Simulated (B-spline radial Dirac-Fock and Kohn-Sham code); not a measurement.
The M5-N45N45 Auger spectrum of Pu⁺

System: plutonium as Pu⁺, [Rn] 5f6 7s1.

Level of theory: multi-electron Dirac-Fock with separately optimised hole states, Breit and Lamb-shift corrections added in first order; an atomic code on a B-spline grid. The two-hole levels come from diagonalising the Coulomb interaction among the jj configurations; intensities are independent-particle Coulomb rates. Kinetic energies are from the vacuum level. Correlation and solid-state effects are left out. Open outer shells are spectators and are not coupled to the holes.

| kinetic energy (eV) | J | leading jj holes (weight) | leading LS term (weight) |
| --- | --- | --- | --- |
| 2017.0 | 0 | N4N4 (0.99) | ³P0 (0.51) |
| 2029.3 | 2 | N4N4 (1.00) | ³F2 (0.62) |
| 2072.1 | 4 | N4N5 (1.00) | ¹G4 (0.85) |
| 2072.9 | 1 | N4N5 (1.00) | ³P1 (1.00) |
| 2075.0 | 2 | N4N5 (1.00) | ³P2 (0.51) |
| 2079.8 | 3 | N4N5 (1.00) | ³F3 (1.00) |
| 2112.0 | 0 | N5N5 (0.99) | ¹S0 (0.51) |
| 2122.1 | 2 | N5N5 (1.00) | ¹D2 (0.49) |
| 2126.5 | 4 | N5N5 (1.00) | ³F4 (0.85) |

The intensity is shared as follows: 2126.5 eV 26.7 %, 2072.1 eV 21.5 %, 2122.1 eV 18.9 %, 2079.8 eV 10.4 %, 2075.0 eV 9.9 %, 2072.9 eV 6.3 %, 2112.0 eV 5.6 %, 2029.3 eV 0.5 %, 2017.0 eV 0.2 %.

The strongest line, by its leading LS label ³F4, lies at 2126.5 eV. The mean weight of the leading component is 1.00 in jj and 0.70 in LS coupling, so jj labels describe these levels better.

Values without a named source are computed, but for edge energies of neutral atoms, which are taken from tables.
